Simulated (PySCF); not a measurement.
Choosing a molecule for a target property.

All species are isolated and taken at one optimised geometry, non-relativistic unless stated. Electronic properties by PySCF.

Dipoles, sizes and rotational constants follow the conformer. The torsions of the flexible species, by atom-mapped SMILES:
- `[CH2:1]=[CH:2][SiH2:3][SH:4]`: C1–C2–Si3–S4 121°, H–S4–Si3–C2 -60°
- `[CH3:1][SiH2:2]/[CH:3]=[CH:4]/[SiH3:5]`: C1–Si2–C3–C4 1°
- `[cH:1]1[cH:2][c:3]([CH:4]2[CH2:5][CH2:6]2)[cH:7][cH:8][p:9]1`: C2–C3–C4–C5 -145°

The conformers of `ClB(Cl)[C@@H]1CCOBO1` and `CC(=S)[Si@H]1CC[SiH2]O1` aren't listed.

Question: Wanted: lowest triplet excitation (Tamm–Dancoff) below 2 eV (TDA CAM-B3LYP/def2-SVPD) and vertical ionisation energy below 9.5 eV (ΔSCF CAM-B3LYP/def2-SVPD), at PBE0-D3(BJ)/def2-SVP geometries. Which candidate meets both?
A. `CC(=S)[Si@H]1CC[SiH2]O1`
B. `C[SiH]1C[SiH2]C1`
C. `C[SiH2]/C=C/[SiH3]`
D. `ClB(Cl)[C@@H]1CCOBO1`
E. `c1cc(C2CC2)ccp1`
F. `C=C[SiH2]S`

Answer: A. Computed values:
| species | lowest triplet excitation (Tamm–Dancoff) | vertical ionisation energy |
| --- | --- | --- |
| CC(=S)[Si@H]1CC[SiH2]O1 | 1.70 eV | 8.48 eV |
| c1cc(C2CC2)ccp1 | 3.07 eV | 8.33 eV |
| C[SiH2]/C=C/[SiH3] | 4.04 eV | 9.88 eV |
| C=C[SiH2]S | 4.19 eV | 9.61 eV |
| ClB(Cl)[C@@H]1CCOBO1 | 5.39 eV | 10.63 eV |
| C[SiH]1C[SiH2]C1 | 6.42 eV | 9.46 eV |

Cost: 6 timed runs behind this (TDDFT CAM-B3LYP/def2-SVPD; inputs of 10 to 18 atoms) needed 41 s to 8.2 min of wall time each (median 2.4 min), on one thread of various Arm Neoverse and Intel Xeon processors (where recorded). Some hosts were shared with other jobs, which can slow a run.
